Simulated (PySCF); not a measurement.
**Dipole response of Ra²⁺ (radium, charge +2)**

[Rn], closed-shell 1S. All numbers are calculated (PySCF 2.14, the spin-free X2C one-electron Hamiltonian (Gaussian nucleus), in aug-cc-pVTZ-X2C (10s9p7d4f, 100 functions)). Coupled (time-dependent) response in atomic units; α is the mean over directions.

```csv
method,mean α (bohr³),C₆ (like pair),S(−4)
PBE0,13.41,114.9,21.46
```

S(−4) is the Cauchy moment in α(ω) = α(0) + S(−4) ω² + …

α(iu) at PBE0:

```
u (hartree)  α(iu) (bohr³)
          0          13.41
     0.0500          13.36
      0.100          13.20
      0.200          12.61
      0.300          11.75
      0.500          9.705
      0.750          7.351
       1.00          5.585
       1.50          3.453
       2.00          2.343
       3.00          1.297
       5.00         0.5701
```

For an ion, C₆ is the dispersion term alone; charge-induced terms of lower order in 1/R come first.

Spin-orbit coupling, which splits the p, d and f shells strongly at this Z, is absent.
